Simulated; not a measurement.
Reactions of Ge3H14Si3 (`[SiH3][GeH2][SiH2][GeH2][SiH2][GeH3]`).

Calculated with an electronic-structure code (gas phase, PBE0-D4/def2-TZVP geometries, no zero-point term in ΔE). CCSD(T)/CBS adds triple-zeta CCSD(T) − MP2 to the extrapolated MP2 energy (def2 sets, frozen cores). This one scheme is used for every species. DFT in def2-TZVPP. For Ga, Ge outer-core shells are correlated without core-valence functions, which leaves a few kJ/mol of doubt a bond. Scalar relativity is left out up to krypton. One conformer a species, not always the lowest.

```json
{"reaction": "`[SiH3][GeH2][SiH2][GeH2][SiH2][GeH3]` → `[GeH3][SiH2][GeH2][SiH2][GeH3]` + `[SiH2]`", "HF/CBS(def2) (eV)": "2.34", "B2PLYP (eV)": "2.61", "PBE-D4 (eV)": "2.82"}
{"reaction": "`[SiH3][GeH2][SiH2][GeH2][SiH2][GeH3]` + `[SiH3][GeH2][SiH2][GeH2][GeH3]` → `[SiH3][GeH2][SiH2][GeH2][SiH3]` + `[GeH3][SiH2][GeH2][SiH2][GeH2][GeH3]`", "HF/CBS(def2) (eV)": "0.00", "B2PLYP (eV)": "0.00", "PBE-D4 (eV)": "0.00"}
{"reaction": "`[SiH3][GeH2][SiH2][GeH2][SiH2][GeH3]` → `[SiH3][GeH2][SiH2][GeH2][SiH3]` + `[GeH2]`", "HF/CBS(def2) (eV)": "1.52", "B2PLYP (eV)": "1.87", "PBE-D4 (eV)": "2.09"}
{"reaction": "`[SiH3][GeH2][SiH2][GeH2][SiH2][GeH3]` + `[OH][Ga]([OH])[OH]` → `[OH][Ga]([OH])[O][SiH3]` + `[GeH3][SiH2][GeH2][SiH2][GeH3]`", "HF/CBS(def2) (eV)": "-1.19", "B2PLYP (eV)": "-0.85", "PBE-D4 (eV)": "-0.52"}
{"reaction": "`[SiH3][GeH2][SiH2][GeH2][SiH2][GeH3]` + `C[SiH2]N` → `C[SiH2][NH][GeH3]` + `[SiH3][GeH2][SiH2][GeH2][SiH3]`", "HF/CBS(def2) (eV)": "-0.10", "B2PLYP (eV)": "0.11", "PBE-D4 (eV)": "0.32"}
{"reaction": "`[SiH3][GeH2][SiH2][GeH2][SiH2][GeH3]` + `[SiH3][GeH2][SiH2][SiH2][GeH3]` → `[SiH3][GeH2][GeH2][SiH2][SiH2][GeH3]` + `[SiH3][SiH2][GeH2][SiH2][GeH3]`", "HF/CBS(def2) (eV)": "-0.01", "B2PLYP (eV)": "0.00", "PBE-D4 (eV)": "0.00"}
```

Question: Give the CCSD(T)/CBS values in the same order. (Estimate.)

Answer: the program gave: 2.72, 0.00, 2.04, -0.75, 0.17, 0.01 eV.

Largest T1 diagnostic: 0.014, for `[OH][Ga]([OH])[OH]`.

Wall-clock times of runs on species here (3 to 20 atoms): PBE0-D4/def2-TZVPP single point (14 runs), 0.25 to 7 s each on 2 to 6 threads, plus one NVIDIA H100 GPU for 8 of the runs; PBE0-D4/def2-TZVP vibrational analysis (5 runs), 0.9 s to 2.9 min each on 2 to 4 threads. They ran on AMD EPYC 7R13 or Arm Neoverse V2 (where recorded). Some hosts and some GPUs were shared with other jobs. The program was a development build.
